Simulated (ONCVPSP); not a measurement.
**Cutoff test, gallium (Ga), ONCV**

* Element: Ga
* Generator: ONCVPSP 4.0.1
* Type: optimised norm-conserving Vanderbilt (ONCV)
* Functional: PBE
* Relativity: scalar-relativistic
* Frozen core: [Ar]
* Valence charge: 13
* Reference configuration: 3d10 4s1 (charge +2)
* Partial waves: 4s: rc 1.85 bohr, ncon 4, nbas 8, qcut 3.8 1/bohr, 1 projector; p scattering state at 0.3 Ha: rc 1.55 bohr, ncon 3, nbas 7, qcut 6.3 1/bohr, 2 projectors, debl 3.5 Ha; 3d: rc 1.35 bohr, ncon 4, nbas 9, qcut 14.1 1/bohr, 2 projectors, debl 2.5 Ha; f scattering state at 0.23 Ha: rc 2.00 bohr, ncon 5, nbas 9, qcut 6.4 1/bohr, 2 projectors, debl 1.1 Ha
* Local potential: polynomial inside 1.30 bohr (lpopt 5, dvloc0 3 Ha)
* Core correction: polynomial model core, fcfact 0.7

In the p channel the program set the typed energies aside and used 0.050, 3.550 Ha.

Q: For each optimised wave give the share of its norm inside rc, the residual kinetic energy above qcut (Ha) and the cutoffs (Ha) for errors of 10, 1, 0.1 and 0.01 mHa per electron.

A:

| wave | norm inside rc | residual KE | 10 mHa | 1 mHa | 0.1 mHa | 0.01 mHa |
| --- | --- | --- | --- | --- | --- | --- |
| 4s | 0.421 | 1.4e-03 | 5.1 | 7.7 | 40.5 | 51.0 |
| p projector 1 | 0.079 | 2.5e-05 | 2.8 | 8.1 | 11.3 | 61.9 |
| p projector 2 | 0.071 | 4.2e-03 | 11.7 | 73.5 | 122.1 | not reached |
| 3d | 0.895 | 1.8e-08 | 58.5 | 69.0 | 78.0 | 85.3 |
| d projector 2 | 0.054 | 3.5e-08 | 51.3 | 64.9 | 75.7 | 84.8 |
| f projector 1 | 0.067 | 6.8e-06 | 4.3 | 9.8 | 15.3 | 19.8 |
| f projector 2 | 0.190 | 1.3e-04 | 10.4 | 16.1 | 20.9 | 37.1 |

The occupied waves need 69 Ha and 78 Ha for 1 and 0.1 mHa.

Time and hardware: the ONCVPSP run behind this took 6.7 s on one thread (processor not recorded).
